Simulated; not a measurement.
Cu(CO)(OMe) (C2H3CuO2). Charge 0, multiplicity 3. Geometry PBE-D4/def2-SVP, that of the neutral singlet; atoms count from 1.

```
atom   x (Å)   y (Å)   z (Å)
 Cu1   0.352  -1.228   0.133
  C2  -0.003  -2.953   0.231
  O3  -0.309  -4.064   0.287
  O4   0.695   0.490   0.035
  C5  -0.025   1.662  -0.133
  H6  -0.786   1.836   0.671
  H7  -0.579   1.708  -1.107
  H8   0.656   2.549  -0.118
```

At PBE0-D4/def2-TZVP a singlet of charge 0 lies 3.23 eV below the triplet at the same geometry.

(1) Estimate the Mulliken populations from the PBE0/def2-TZVP orbitals of the program.

(2) Where does the spin sit?

(3) And the Mayer bond orders between bonded heavy atoms (over 0.3)?

## Answers

(1) 
```
atom  charge (e)  spin (α − β)  d electrons
 Cu1        0.47          0.80         9.47
  C2       -0.27          0.56            –
  O3       -0.12          0.22            –
  O4       -0.31          0.36            –
  C5       -0.17         -0.02            –
  H6        0.12          0.01            –
  H7        0.12          0.01            –
  H8        0.15          0.05            –
```
Mulliken values and Mayer orders depend strongly on the basis.

(2) Summed by element: Cu 0.80, C 0.54, O 0.58, H 0.08, of 2 unpaired in all. Largest on single atoms: Cu1 0.80, C2 0.56, O4 0.36.

(3) Cu1–C2 0.99 (1.76 Å); Cu1–O4 1.08 (1.75 Å); C2–O3 2.15 (1.15 Å); O4–C5 0.96 (1.39 Å).
